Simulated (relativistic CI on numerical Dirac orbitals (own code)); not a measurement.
Calculated levels, Bh99+

These numbers are calculated, not measured: Dirac-Coulomb-Breit CI, separate exchange-only KLI orbitals for each configuration, model QED, unscaled Slater integrals (own radial code, finite nucleus).

Configurations in the expansion (outside the closed core 1s2): 2s2 2p4, 2s 2p5, 2p6, 2s2 2p3 3s, 2s2 2p3 3p, 2s2 2p3 3d, 2p5 3s, 2p5 3p, 2s 2p4 3s, 2p5 3d, 2s 2p4 3p, 2s2 2p3 4s, 2s2 2p3 4p, 2s 2p4 3d, 2s2 2p3 4d, 2s2 2p2 3s2. Levels of other configurations are missing.

The lowest level is 2s2 2p4 3P_2, with 67 % of that term; Hund's rules for 2s2 2p4 give 3P with J = 2, in agreement.

```tsv
No.	Configuration	Term	J	E (eV)	%	Next component (%)	jj configuration (%)
1	2s2 2p4	3P	2	0.0	67	33 1D	2p3/2^2 (100)
2	2s2 2p4	1S	0	110.0	66	34 3P	2p3/2^2 (100)
3	2s2 2p4	3P	1	8616.7	100		2p1/2 2p3/2^3 (100)
4	2s2 2p4	1D	2	8628.6	67	33 3P	2p1/2 2p3/2^3 (100)
5	2s 2p5	3P°	2	9350.8	100		2s 2p3/2^3 (100)
6	2s 2p5	1P°	1	9502.8	66	34 3P°	2s 2p3/2^3 (100)
7	2s2 2p4	3P	0	17350.0	66	34 1S	2p3/2^4 (100)
8	2s2 2p3 3s	3P°	2	17421.1	50	23 5S°	2p3/2 3s (100)
9	2s2 2p3 3s	1P°	1	17437.1	33	28 3D°	2p3/2 3s (100)
10	2s2 2p3 3p	3D	2	17642.5	26	22 1D	2p3/2 3p1/2 (100)
11	2s2 2p3 3p	3P	1	17644.5	33	19 5P	2p3/2 3p1/2 (100)
12	2s 2p5	3P°	0	18012.8	100		2s 2p1/2 2p3/2^4 (100)
13	2s 2p5	3P°	1	18055.5	66	34 1P°	2s 2p1/2 2p3/2^4 (100)
14	2p6	1S	0	18923.8	100		closed (100)
15	2s2 2p3 3p	3D	3	20136.2	52	23 5P	2p3/2 3p3/2 (100)
16	2s2 2p3 3p	3P	1	20138.6	34	29 1P	2p3/2 3p3/2 (100)
17	2s2 2p3 3p	3P	2	20188.4	46	22 1D	2p3/2 3p3/2 (100)
18	2s2 2p3 3p	3P	0	20236.0	67	32 1S	2p3/2 3p3/2 (100)
19	2s2 2p3 3d	3D°	2	20323.2	33	28 3F°	2p3/2 3d3/2 (100)
20	2s2 2p3 3d	3F°	3	20333.0	27	24 1F°	2p3/2 3d3/2 (100)
21	2s2 2p3 3d	3D°	1	20342.3	37	27 3P°	2p3/2 3d3/2 (100)
22	2s2 2p3 3d	3P°	0	20357.1	66	23 5D°	2p3/2 3d3/2 (100)
23	2s2 2p3 3d	3F°	4	20828.8	52	23 5D°	2p3/2 3d5/2 (100)
24	2s2 2p3 3d	3D°	2	20848.4	34	28 3P°	2p3/2 3d5/2 (100)
25	2s2 2p3 3d	3D°	3	20869.1	49	20 1F°	2p3/2 3d5/2 (100)
26	2s2 2p3 3d	1P°	1	20894.7	31	30 3D°	2p3/2 3d5/2 (100)
27	2s2 2p3 3s	5S°	2	26030.0	54	36 3D°	2p1/2 2p3/2^2 3s (100)
28	2s2 2p3 3s	3D°	3	26045.3	100		2p1/2 2p3/2^2 3s (100)
29	2s2 2p3 3s	3S°	1	26050.3	55	44 3D°	2p1/2 2p3/2^2 3s (100)
30	2s2 2p3 3s	1D°	2	26063.8	68	31 3D°	2p1/2 2p3/2^2 3s (100)
31	2s2 2p3 3s	3P°	1	26155.9	47	23 1P°	2p1/2 2p3/2^2 3s (71)
32	2s2 2p3 4s	3P°	2	26156.4	50	23 5S°	2p3/2 4s (100)
33	2s2 2p3 3s	3P°	0	26156.4	100		2p1/2 2p3/2^2 3s (100)
34	2s2 2p3 4s	1P°	1	26164.1	23	20 3D°	2p3/2 4s (71)
35	2s2 2p3 3p	5P	1	26240.0	46	22 3D	2p1/2 2p3/2^2 3p1/2 (100)
36	2s2 2p3 3p	3F	2	26244.0	28	25 3P	2p1/2 2p3/2^2 3p1/2 (86)
37	2s2 2p3 4p	3D	2	26245.1	22	19 1D	2p3/2 4p1/2 (86)
38	2s2 2p3 4p	3P	1	26245.8	33	19 5P	2p3/2 4p1/2 (100)
39	2s2 2p3 3p	3F	3	26252.0	44	33 1F	2p1/2 2p3/2^2 3p1/2 (100)
40	2s2 2p3 3p	3P	2	26356.3	48	22 1D	2p1/2 2p3/2^2 3p1/2 (99)
41	2s2 2p3 3p	3D	1	26357.9	74	22 1P	2p1/2 2p3/2^2 3p1/2 (100)
42	2s2 2p3 3p	3P	0	26466.3	66	33 1S	2p1/2 2p3/2^2 3p1/2 (99)
43	2s 2p4 3s	5P	3	26666.6	68	32 3D	2s 2p3/2^2 3s (100)
44	2s 2p4 3s	3P	2	26726.0	57	20 3D	2s 2p3/2^2 3s (99)
45	2s 2p4 3s	3S	1	26863.0	66	19 5P	2s 2p3/2^2 3s (100)
46	2s 2p4 3s	1P	1	26878.2	37	34 3D	2s 2p3/2^2 3s (100)
47	2s 2p4 3p	3D°	3	26895.5	41	23 5D°	2s 2p3/2^2 3p1/2 (100)
48	2s 2p4 3s	3P	2	26898.2	59	20 1D	2s 2p3/2^2 3s (100)
49	2s 2p4 3p	5P°	2	26901.9	28	26 3P°	2s 2p3/2^2 3p1/2 (100)
50	2s 2p4 3s	1S	0	26941.8	66	33 3P	2s 2p3/2^2 3s (99)
51	2s 2p4 3p	3P°	1	27085.2	50	25 1P°	2s 2p3/2^2 3p1/2 (100)
52	2s 2p4 3p	3D°	2	27090.1	31	25 3F°	2s 2p3/2^2 3p1/2 (100)
53	2s 2p4 3p	3P°	1	27090.1	33	23 3D°	2s 2p3/2^2 3p1/2 (100)
54	2s 2p4 3p	3P°	0	27091.6	77	19 5D°	2s 2p3/2^2 3p1/2 (100)
55	2s2 2p3 4p	3D	3	27268.7	52	23 5P	2p3/2 4p3/2 (100)
56	2s2 2p3 4p	3P	1	27270.9	34	29 1P	2p3/2 4p3/2 (100)
57	2s2 2p3 4p	3P	2	27287.9	46	22 1D	2p3/2 4p3/2 (100)
58	2s2 2p3 4p	3P	0	27306.5	67	33 1S	2p3/2 4p3/2 (99)
59	2s2 2p3 4d	3D°	2	27339.1	33	28 3F°	2p3/2 4d3/2 (100)
60	2s2 2p3 4d	3F°	3	27342.3	27	24 1F°	2p3/2 4d3/2 (100)
61	2s2 2p3 4d	3D°	1	27345.9	37	27 3P°	2p3/2 4d3/2 (100)
62	2s2 2p3 4d	3P°	0	27351.5	66	23 5D°	2p3/2 4d3/2 (100)
63	2s2 2p3 4d	3F°	4	27556.5	52	23 5D°	2p3/2 4d5/2 (100)
64	2s2 2p3 4d	3D°	2	27563.4	34	28 3P°	2p3/2 4d5/2 (100)
65	2s2 2p3 4d	3D°	3	27570.8	49	20 1F°	2p3/2 4d5/2 (100)
66	2s2 2p3 4d	1P°	1	27580.8	31	30 3D°	2p3/2 4d5/2 (100)
67	2s2 2p3 3p	5P	3	28749.0	55	23 3F	2p1/2 2p3/2^2 3p3/2 (100)
68	2s2 2p3 3p	3P	0	28750.9	100		2p1/2 2p3/2^2 3p3/2 (100)
69	2s2 2p3 3p	3P	2	28752.6	40	30 3D	2p1/2 2p3/2^2 3p3/2 (100)
70	2s2 2p3 3p	3F	4	28761.7	100		2p1/2 2p3/2^2 3p3/2 (100)
```

Energies count from the lowest computed level; ° marks odd parity. Filled j subshells are mostly left out of the jj labels.

The mean weight of the leading LS term, summed over parents, in these 70 levels is 54 %, and that of the leading jj configuration (from the same eigenvectors) 99 %, so jj coupling describes them better and the LS labels are nominal.

At this charge energies of transitions that change n are usually good to better than 1 %, and those within a shell (Δn = 0) to a few per cent.

LS names give the leading component of a level, which can be under half, so a name can repeat, a term be missing and a line seem to break the LS rules.

Run time: the run behind this took 0.93 s of wall time on one thread (processor not recorded).
